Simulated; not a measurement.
One change: `F[SiH](F)[SeH]` becomes `F[SiH2][SiH](F)F`.

PBE0-D4/def2-TZVP geometries, multiplicity 1. Each molecule was computed in one conformer, which needn't be the lowest.

Scalar relativity is left out up to krypton.

```tsv
property	`F[SiH](F)[SeH]`
zero-point energy (PBE0-D4/def2-TZVP) / kJ/mol	60.7
size of the dipole moment (PBE/def2-TZVPP) / D	0.84
HOMO energy (ωB97M-V/def2-TZVPP) / eV	-9.93
LUMO energy (B3LYP/def2-TZVPP) / eV	-0.66
size of the dipole moment (B3LYP/def2-TZVPP) / D	0.93
HOMO–LUMO gap (B3LYP/def2-TZVPP) / eV	6.84
```

Task: What does the change do to each property? (Estimate.)

Result: Computed: 
| property | `F[SiH2][SiH](F)F` | shift |
| --- | --- | --- |
| zero-point energy (PBE0-D4/def2-TZVP) / kJ/mol | 92.0 | 31.3 |
| size of the dipole moment (PBE/def2-TZVPP) / D | 1.08 | 0.24 |
| HOMO energy (ωB97M-V/def2-TZVPP) / eV | -10.71 | -0.78 |
| LUMO energy (B3LYP/def2-TZVPP) / eV | -1.43 | -0.77 |
| size of the dipole moment (B3LYP/def2-TZVPP) / D | 1.18 | 0.25 |
| HOMO–LUMO gap (B3LYP/def2-TZVPP) / eV | 7.02 | 0.18 |

The zero-point energy changes by 31.3 kJ/mol with +6 modes. Dipoles are sizes alone; their direction can turn.

B3LYP here is the variant with VWN-RPA as its local correlation; programs differ in this.

Spin–orbit coupling is left out; it splits and shifts lone-pair levels of the heavy atoms by tenths of an eV.

Wall times of runs on species here (6 to 8 atoms): PBE0-D4/def2-TZVPP single point (2 runs), 1.8 to 3.7 s each; B97M-V/def2-TZVPP single point (2 runs), 5 to 10 s each; PBE0-D4/def2-TZVP relaxation (2 runs), 13 to 32 s each; PBE0-D4/def2-TZVP vibrational analysis (2 runs), 64 s to 1.8 min each. They ran on 2 to 4 threads of AMD EPYC 7B13 (where recorded). Some hosts were shared, and the program was a development build.
